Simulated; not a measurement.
`CC(O)[SeH]` + H–F → `CC(O)F` + H₂Se  (substitution at a C–Se bond)

Calculated with an electronic-structure code (gas phase, PBE0-D4/def2-TZVP geometries, no zero-point term in ΔE). CCSD(T)/CBS adds triple-zeta CCSD(T) − MP2 to the extrapolated MP2 energy (def2 sets, frozen cores). This one scheme is used for every species. Functionals use def2-TZVPP. B3LYP here is the variant with VWN-RPA as its local correlation; programs differ in this. For Se outer-core shells are correlated without core-valence functions, which leaves a few kJ/mol of doubt a bond. Scalar relativity is left out up to krypton. Each species was taken in one conformer, which may not be the lowest.

```json
{"level": "PBE-D4", "ΔE (kcal/mol)": "-4.6", "difference from CCSD(T)/CBS": "-2.3"}
{"level": "r2SCAN-D4", "ΔE (kcal/mol)": "-6.8", "difference from CCSD(T)/CBS": "-4.5"}
{"level": "PBE0-D4", "ΔE (kcal/mol)": "-4.9", "difference from CCSD(T)/CBS": "-2.6"}
{"level": "B3LYP-D4", "ΔE (kcal/mol)": "-5.9", "difference from CCSD(T)/CBS": "-3.6"}
{"level": "ωB97X-V", "ΔE (kcal/mol)": "-7.0", "difference from CCSD(T)/CBS": "-4.7"}
{"level": "ωB97M-V", "ΔE (kcal/mol)": "-6.2", "difference from CCSD(T)/CBS": "-3.9"}
{"level": "B2PLYP", "ΔE (kcal/mol)": "-6.0", "difference from CCSD(T)/CBS": "-3.7"}
{"level": "PBE", "ΔE (kcal/mol)": "-6.1", "difference from CCSD(T)/CBS": "-3.8"}
{"level": "r2SCAN", "ΔE (kcal/mol)": "-7.1", "difference from CCSD(T)/CBS": "-4.8"}
{"level": "PBE0", "ΔE (kcal/mol)": "-6.2", "difference from CCSD(T)/CBS": "-3.9"}
{"level": "B3LYP", "ΔE (kcal/mol)": "-8.3", "difference from CCSD(T)/CBS": "-6.0"}
{"level": "HF/def2-TZVPP", "ΔE (kcal/mol)": "-11.7", "difference from CCSD(T)/CBS": "-9.4"}
{"level": "MP2/def2-TZVPP", "ΔE (kcal/mol)": "-0.6", "difference from CCSD(T)/CBS": "1.7"}
{"level": "SCS-MP2/def2-TZVPP", "ΔE (kcal/mol)": "-2.9", "difference from CCSD(T)/CBS": "-0.6"}
{"level": "CCSD/def2-TZVPP", "ΔE (kcal/mol)": "-4.6", "difference from CCSD(T)/CBS": "-2.3"}
{"level": "CCSD(T)/def2-TZVPP", "ΔE (kcal/mol)": "-3.6", "difference from CCSD(T)/CBS": "-1.3"}
{"level": "HF/def2-QZVPP", "ΔE (kcal/mol)": "-11.6", "difference from CCSD(T)/CBS": "-9.3"}
{"level": "MP2/def2-QZVPP", "ΔE (kcal/mol)": "0.2", "difference from CCSD(T)/CBS": "2.5"}
{"level": "SCS-MP2/def2-QZVPP", "ΔE (kcal/mol)": "-2.0", "difference from CCSD(T)/CBS": "0.3"}
{"level": "HF/CBS(def2)", "ΔE (kcal/mol)": "-11.5", "difference from CCSD(T)/CBS": "-9.2"}
{"level": "MP2/CBS(def2)", "ΔE (kcal/mol)": "0.8", "difference from CCSD(T)/CBS": "3.1"}
{"level": "CCSD/CBS(def2)", "ΔE (kcal/mol)": "-3.3", "difference from CCSD(T)/CBS": "-1.0"}
{"level": "CCSD(T)/CBS", "ΔE (kcal/mol)": "-2.3", "difference from CCSD(T)/CBS": "0"}
```

Largest T1 diagnostic among the species: 0.011.

The D4 term adds +2.5 kcal/mol with B3LYP and +1.3 kcal/mol with PBE0; it sums over pairs of atoms, weighted by their polarisabilities, and B3LYP, whose exchange is more repulsive, gets the larger term. In def2-TZVPP, CCSD(T) changes the Hartree–Fock value by +8.1 kcal/mol (the triples alone add +1.0 kcal/mol) and MP2 changes it by +11.1 kcal/mol.

CCSD(T)/CBS has its own doubt, a few kJ/mol and more with outer-core shells, so smaller differences from it don't rank the levels.

Wall times of runs on species here (2 to 10 atoms): PBE-D4/def2-TZVPP single point (4 runs), 0.2 to 11 s each on 2 to 4 threads; B3LYP-D4/def2-TZVPP single point (4 runs), 0.25 to 9.6 s each on 2 to 4 threads; r2SCAN-D4/def2-TZVPP single point (4 runs), 0.5 to 15 s each on 2 to 4 threads; PBE0-D4/def2-TZVP vibrational analysis (3 runs), 1.2 s to 3.9 min each on 2 threads; PBE0-D4/def2-TZVP relaxation (4 runs), 0.76 to 64 s each on 2 to 4 threads; CCSD(T)/def2-TZVPP single point (4 runs), 0.25 s to 2.4 min each on 2 to 4 threads. They ran on various AMD EPYC, Arm Neoverse and Intel Xeon processors (where recorded). Some hosts were shared with other jobs. The program was a development build.
